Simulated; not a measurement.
All-electron atom: the tellurium ion Te5+ in [Kr] 4d8 5s1 5p2 (not the ground configuration). Method: Dirac Kohn-Sham, PBE, spin-unpolarised, spherical densities, point nucleus; open shells are shared between the two j in proportion to 2j + 1; computed with a radial shooting solver on a logarithmic mesh with Libxc functionals.

Spin-orbit splittings of the eigenvalues, e(l+1/2) - e(l-1/2), with zeta = 2 splitting/(2l+1) and mean radii in bohr:

| shell | occ. | splitting (eV) | zeta (eV) | <r> j=l-1/2 | <r> j=l+1/2 |
|---|---|---|---|---|---|
| 2p | 6 | 274.5 | 183.0 | 0.1008 | 0.1064 |
| 3p | 6 | 51.23 | 34.16 | 0.3120 | 0.3234 |
| 3d | 10 | 10.72 | 4.289 | 0.2943 | 0.2979 |
| 4p | 6 | 10.12 | 6.746 | 0.7875 | 0.8137 |
| 4d | 8 | 1.638 | 0.6554 | 0.9121 | 0.9216 |
| 4f | 0 | 0.1022 | 0.02919 | 1.453 | 1.459 |
| 5p | 2 | 1.804 | 1.203 | 1.903 | 1.956 |
| 5d | 0 | 0.2600 | 0.1040 | 2.418 | 2.434 |
| 6p | 0 | 0.6157 | 0.4105 | 3.646 | 3.718 |

The calculation behind this took 0.15 s on one thread (processor not recorded).
